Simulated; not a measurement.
Reactions of `CNB(Cl)Cl`.

Gas-phase electronic energies from the program, PBE0-D4/def2-TZVP geometries. CCSD(T)/CBS is the MP2 limit (def2-TZVPP, def2-QZVPP) plus CCSD(T) − MP2 in def2-TZVPP, frozen cores. This one scheme is used for every species. DFT in def2-TZVPP. For Se outer-core shells are correlated without core-valence functions, which leaves a few kJ/mol of doubt a bond. Scalar relativity is left out up to krypton. Each species was taken in one conformer, which may not be the lowest.

```json
{"reaction": "`CNB(Cl)Cl` + CH₃OH → `COB(Cl)Cl` + CH₃NH₂", "ωB97M-V (eV)": "-0.01", "r2SCAN-D4 (eV)": "-0.02"}
{"reaction": "`CNB(Cl)Cl` + `C[Si]S` → `C[Si]SC` + `NB(Cl)Cl`", "ωB97M-V (eV)": "-0.22", "r2SCAN-D4 (eV)": "-0.26"}
{"reaction": "`CNB(Cl)Cl` + `CCF` → `CCCF` + `NB(Cl)Cl`", "ωB97M-V (eV)": "-0.32", "r2SCAN-D4 (eV)": "-0.31"}
{"reaction": "`CNB(Cl)Cl` + `C[SeH]` → `C[Se]B(Cl)Cl` + CH₃NH₂", "ωB97M-V (eV)": "0.72", "r2SCAN-D4 (eV)": "0.64"}
{"reaction": "`CNB(Cl)Cl` + H₂ → `ClBCl` + CH₃NH₂", "ωB97M-V (eV)": "1.21", "r2SCAN-D4 (eV)": "1.25"}
```

Q: Give the CCSD(T)/CBS values in the same order. (Estimate.)

A: the program gave: 0.01, -0.23, -0.31, 0.63, 1.20 eV.

Largest T1 diagnostic: 0.014, for `C[Si]S`.

Wall-clock times of runs on species here (2 to 11 atoms): PBE0-D4/def2-TZVPP single point (13 runs), 0.05 to 4.5 s each; PBE0-D4/def2-TZVP vibrational analysis (12 runs), 0.15 s to 2.5 min each. They ran on 2 to 4 threads of various AMD EPYC, Arm Neoverse and Intel Xeon processors (where recorded). Some hosts were shared, so the times are rough. The program was a development build.
